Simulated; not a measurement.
CH$_{3}$AlF (SMILES [CH3][Al+][F]), charge +1, singlet, geometry from GFN2-xTB (such geometries of metal compounds can be far from the true shape); the program with HF/pcseg-1.

A correct input:

The program was given this input:
Input:
```yaml
crystal:
  periodic: [false, false, false]
  atoms:
    - {symbol: Al, position_ang: [-0.00183823, -0.10873141, 0.07363465]}
    - {symbol: C, position_ang: [0.02551671, 1.50931262, -1.02213066]}
    - {symbol: H, position_ang: [-0.68819077, 2.23193081, -0.60584037]}
    - {symbol: H, position_ang: [-0.25953274, 1.24720788, -2.04921436]}
    - {symbol: H, position_ang: [1.03917499, 1.93021296, -1.00824476]}
    - {symbol: F, position_ang: [-0.02451719, -1.45019100, 0.98209255]}
basis:
  gaussian:
    orbitals: pcseg-1.json
hamiltonian:
  xc: hf
total_charge: 1
```
The basis file holds pcseg-1 in the JSON format of the Basis Set Exchange.

It converges to -380.69999 Eh.

Edit:
```diff
 total_charge: 1
+accuracy: tight
```

### Question
What does the program do after this edit?

### Answer
accuracy has a value that isn't offered. The program stops before any SCF cycle: `Error: YAML parse error: error: line 16 column 1: unknown variant 'tight', expected one of low, medium, high`.

Edit:
```diff
 total_charge: 1
+kpoints:
+  mp_grid: {grid: [1, 1, 1]}
```

### Question
What happens when this is run?

### Answer
A plane-wave key was typed in a Gaussian-basis run. The program stops before any SCF cycle: `Error: invalid value for 'basis.gaussian': such a run doesn't read kpoints; remove what it names`.

Edit:
Input:
```diff
   gaussian:
-    orbitals: pcseg-1.json
+  orbitals: pcseg-1.json
 hamiltonian:
```

### Question
Predict the outcome of the edited job.

### Answer
The block under gaussian lost its indent. The program stops before any SCF cycle: `Error: YAML parse error: error: line 11 column 11: 'gaussian:' is empty; name the basis at 'orbitals', or remove the key`.

Edit:
```diff
   xc: hf
-total_charge: 1
+total_charge: 2
```

### Question
What happens when this is run?

### Answer
The charge was typed as 2. The run ends without an error, but with the wrong result: -380.04047 Eh against -380.69999 Eh for the correct input (413.9 kcal/mol). Signs: <S^2> 0.75 in place of 0.00.
